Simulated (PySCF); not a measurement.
# Calculated NMR data

PySCF 2.14.0 with density-fitted response routines calculation with GIAO PBE0/pcSseg-1 shieldings and geometry: GFN2-xTB; no relativistic terms, gas phase, one conformer, averaged over atoms made equivalent by symmetry, fast rotation or ring inversion.

Chemical shifts δ = σref − σ; ¹H, ¹³C vs TMS, all at this level. Splittings of carbon signals by F and P are missing where no couplings were computed. Where no couplings were computed, multiplicities follow the n + 1 count of equivalent neighbours, and m marks all less simple cases (inequivalent or close neighbours, rings, F or P nearby). Shifts are as computed. Against solution values, carbons near 30 ppm lie about +3 ppm off and those near 130 ppm about +5 ppm; carbons on Cl a further +6 ppm. Of 1211 compounds with measured shifts, 218 miss one by over three times the rms of a fit or turn the order of signals round; such compounds aren't used in these exercises. Carbons bonded to Cl come out too deshielded.

Compound 1 (CH₁₂OSi₄). ¹H NMR (500 MHz, computed): δ 5.82 (m, 1H), 3.60 (s, 3H), 3.58 (m, 3H), 3.48 (d, 3H), 3.44 (m, 1H), 3.25 (m, 1H). ¹³C{¹H} NMR (computed): δ 55.5. Structure: `[SiH2]([Si@@H](OC)[SiH3])[SiH3]`.

Compound 2 (C₇H₄ClF₃). ¹H NMR (500 MHz, computed): δ 8.07 (m, 1H), 7.78 (m, 1H), 7.78 (m, 1H), 7.60 (m, 1H). ¹³C{¹H} NMR (computed): δ 146.3 (C), 138.2 (CH), 137.1 (CH), 135.7 (C), 133.5 (CH), 132.4 (C), 131.6 (CH). Structure: 2-chlorobenzotrifluoride.

Cost: of two timed runs behind this (PBE0/pcSseg-1 NMR shielding; inputs of 15 to 18 atoms), the shorter took 68 s of wall time and the longer 2.6 min, on one thread of Arm Neoverse N1 or Intel Xeon at 2.5 GHz. The hosts were shared, so the times are rough.
